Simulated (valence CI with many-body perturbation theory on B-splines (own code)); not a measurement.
**Questions on Mt44+**

Method: configuration interaction combined with many-body perturbation theory (CI+MBPT): five valence electrons over a frozen Dirac-Fock core [Kr] 4d10 4f14, a basis of 9 s, 9 p, 8 d, 6 f, 3 g, 1 h functions for each j, with the one-electron correlation potential Σ1, the two-electron term Σ2, the three-electron term Σ3, Breit, model QED; selected CI, second order for the rest (own B-spline code, finite nucleus).

The last digits are not significant, and no measured levels were compared; by estimate large intervals hold to a few tenths of a per cent, small ones and those within an open d or f shell to about a per cent. The list stops below the first excitations out of the core. The start configuration was taken from a lighter ion of the sequence.

Levels are named by their leading jj configuration (3d3/2^4 stands for four electrons in 3d with j = 3/2), which in mixed levels can hold well under half, so a name can repeat and another be missing.

Rates and lifetimes use the calculated energies. Strong lines usually hold to 10 to 20 %, long lifetimes can be off by a factor of two.

(1) What is the ground level?

(2) Among levels below 345.17 eV, which E1 lines absorb most strongly from the ground level?

(3) Name the longest-lived excited levels whose lifetime is computed, and their main decay.

(4) Where does the other parity begin?

(5) What is the ionisation energy?

Answers

(1) (5s^2 5p1/2^2 5p3/2) J=3/2, composition 49 % 5s2.5p3 2P° + 27 % 5s2.5p3 2D° + 24 % 5s2.5p3 4S°, g = 1.340.

(2) to (5s 5p1/2^2 5p3/2^2) J=3/2 at 3.687 nm, f = 0.613; to (5s^2 5p1/2^2 5d5/2) J=5/2 at 6.093 nm, f = 0.583; to (5s 5p1/2^2 5p3/2^2) J=5/2 at 3.840 nm, f = 0.199.

(3) (5s^2 5p1/2 5p3/2^2) J=5/2 at 221.19 eV lives 20.1 ns, mostly by E2 to (5s^2 5p1/2^2 5p3/2) J=3/2; (5s^2 5p1/2 5p3/2^2) J=1/2 at 227.04 eV lives 13.6 ns, mostly by M1 to (5s^2 5p1/2^2 5p3/2) J=3/2; (5s^2 5p1/2 5p3/2^2) J=3/2 at 216.97 eV lives 10.6 ns, mostly by M1 to (5s^2 5p1/2^2 5p3/2) J=3/2.

(4) At (5s^2 5p1/2^2 5d3/2) J=3/2, 159.72 eV.

(5) 1776.5 eV.

The run behind this needed 2 min (wall time) on one thread of Arm Neoverse V2. The host was shared with other jobs.
